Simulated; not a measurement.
Coupled-cluster diagnostics for the cluster Zn₂O (the lowest singlet isomer of a short search).

Geometry of the singlet (PBE-D4/def2-TZVP):

Cartesian coordinates in Å:
```
Zn 0.089 1.735 0.505
Zn -0.089 -1.735 -0.505
O 0.000 0.000 0.000
```

Correlated methods freeze 19 core orbitals. In CCSD on the charge 0 quintet the largest single amplitude is 0.25, so its Hartree–Fock determinant may place the open shell otherwise than the density functionals do. At PBE0-D4/def2-TZVP a broken-symmetry singlet of charge 0 lies 0.15 eV below the triplet, each at its own geometry. At PBE0-D4/def2-TZVP a broken-symmetry singlet of charge 0 lies 5.00 eV below the quintet, each at its own geometry. The structure comes from a short search, and lower isomers may exist.

Geometry of the charge 0 triplet (PBE-D4/def2-TZVP):

```xyz
3

Zn   -1.640    0.035    0.176
Zn    1.484   -0.448   -0.565
O     0.156    0.414    0.389
```

Geometry of the charge 0 quintet (PBE-D4/def2-TZVP):

```xyz
3

Zn   -1.091   -1.509   -0.694
Zn    1.092    1.509    0.694
O     0.000    0.000    0.001
```

**Question.** Estimate the CCSD(T) correlation energy, the shares of MP2 and (T), T1 and the reference's ⟨S²⟩ for: charge 0, singlet, own geometry in def2-TZVPP; charge 0, singlet, own geometry in def2-TZVPD; charge 0, triplet, own geometry in def2-TZVPP; charge 0, quintet, own geometry in def2-TZVPP; charge 1, doublet, vertical in def2-TZVPP; charge -1, doublet, vertical in def2-TZVPD; and the rough time on 4 threads of Arm Neoverse V1 on a shared host.

**Answer.** 
```tsv
state	basis	correlation (eV)	MP2 share (%)	(T) share (%)	T1	⟨S²⟩ (pure)	wall time	remarks
charge 0, singlet, own geometry	def2-TZVPP	-33.310	104.0	4.5	0.025	0.00 (0.00)	26 s	flagged by the program, large T1 (0.025), restricted SCF unstable
charge 0, singlet, own geometry	def2-TZVPD	-29.262	103.5	4.3	0.026	0.00 (0.00)	18 s	flagged by the program, large T1 (0.026), restricted SCF unstable
charge 0, triplet, own geometry	def2-TZVPP	-31.344	105.1	3.3	0.024	2.02 (2.00)	25 s	–
charge 0, quintet, own geometry	def2-TZVPP	-29.260	103.9	2.8	0.037	6.02 (6.00)	2 min	–
charge 1, doublet, vertical	def2-TZVPP	-30.880	104.5	3.2	0.030	0.95 (0.75)	24 s	flagged by the program, spin-contaminated (⟨S²⟩ 0.95)
charge -1, doublet, vertical	def2-TZVPD	-28.640	103.7	3.5	0.042	0.80 (0.75)	32 s	–
```
Customary marks for T1 are 0.02 (closed shells), 0.045 (open shells) and about 0.05 (3d metals). T1 exceeds 0.02 in 6 of 6 rows and 0.045 in 0; the higher it lies, the less the single-reference result can be trusted.
